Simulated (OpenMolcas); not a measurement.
Pa4+ with its 6 nearest chloride ions at 2.585 Å, on the Zr site of Cs2ZrCl6 (a = 10.407 Å, distance in the model lattice 2.446 Å). The rest of the host is ab initio model potentials to 7.6 Å and point charges beyond; the distance is set by hand and nothing relaxes. Ligand basis ANO-RCC-VDZP.

```
Program             : OpenMolcas
Method              : CASSCF
Basis               : ANO-RCC-VDZP [8s7p5d3f1g]
Scalar Hamiltonian  : DKH2, point nucleus
Active space        : 1 electron in 7 orbitals (5f)
State averaging     : 2S+1 = 2 odd, 7 roots
Spin-orbit coupling : RASSI with atomic mean-field integrals over the reference wave functions
```

Question: What is the spin-free ground state (labels of O, the rotations of Oh)?

Answer: 2A2, 1-fold in its orbital part, 100 % from free-ion F terms; it has the highest spin that f1 allows.

Question: Where is the first state of the same spin?

Answer: 2T2 at 1520 cm-1 above the ground state.

Question: What are the lowest two levels with spin-orbit coupling?

Answer: A 2-fold level Γ7 with g = 1.15, 1.15, 1.15, then a 4-fold level Γ8 2309 cm-1 above it. Their leading multiplicities are 2 (100 %) and 2 (100 %).

Question: What is χT at 300 K, and how does it compare with the textbook value?

Answer: Hund's rules give f1 the level 2F5/2 with g = 0.857, so an isolated free-ion multiplet has χT = g² J(J+1) / 8 = 0.804 cm3 K/mol. The computed 0.230 at 300 K differs by -71 %, through the field's splitting, the mixing of terms and any other multiplet in reach.

No measured value stands beside these numbers; the geometry was set by hand and not optimised.

Time and hardware: the OpenMolcas run behind this (15 atoms in its input) took 23 s (wall time) on one thread of Intel Xeon Platinum 8488C (Sapphire Rapids). The command was `OMP_NUM_THREADS=1 MOLCAS_MEM=2457 MOLCAS_PROJECT=a pymolcas a.inp > a.log`. The machine was shared, so the time is rough.
